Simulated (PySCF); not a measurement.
F₃MoO, charge +1, singlet, at a GFN2-xTB geometry (such geometries of metal compounds can be far from the true shape) (the multiplicity is a formal guess) (core potentials on Mo), with bond 4-1 at 1.3 times its length.

Here is a job for PySCF.
```python
from pyscf import gto, scf, dft

mol = gto.Mole()
mol.atom = '''
    Mo    0.01006139    0.00517343   -0.01163612
    O     1.01424878    0.52151308   -1.17299113
    F     0.93727045   -0.85236730    1.14277906
    F    -1.50668040   -1.31869369   -0.95757307
    F    -0.72911503    1.37784332    0.69346157
'''
mol.basis = 'def2-svp'
mol.ecp = {'Mo': 'def2-svp'}
mol.charge = 1
mol.verbose = 4
mol.build()

mf = dft.RKS(mol)
mf.xc = 'b3lyp'
mf.kernel()
```

Question: Predict the HOMO energy from PySCF with B3LYP/def2-SVP.

Answer: -16.71 eV

Question: Estimate the number of basis functions that B3LYP/def2-SVP returns for this input.

Answer: 87

Question: Give the HOMO-LUMO gap at the level B3LYP/def2-SVP.

Answer: 4.75 eV

Question: Predict the total energy from B3LYP/def2-SVP.

Answer: -442.4277 Eh

Question: Give the Mulliken (on the basis functions themselves) charges in atom order at the level B3LYP/def2-SVP.

Answer: Mo1 1.60, O2 -0.08, F3 -0.14, F4 -0.24, F5 -0.14

Question: What is the computed nuclear repulsion energy (B3LYP/def2-SVP)?

Answer: 226.4947 Eh
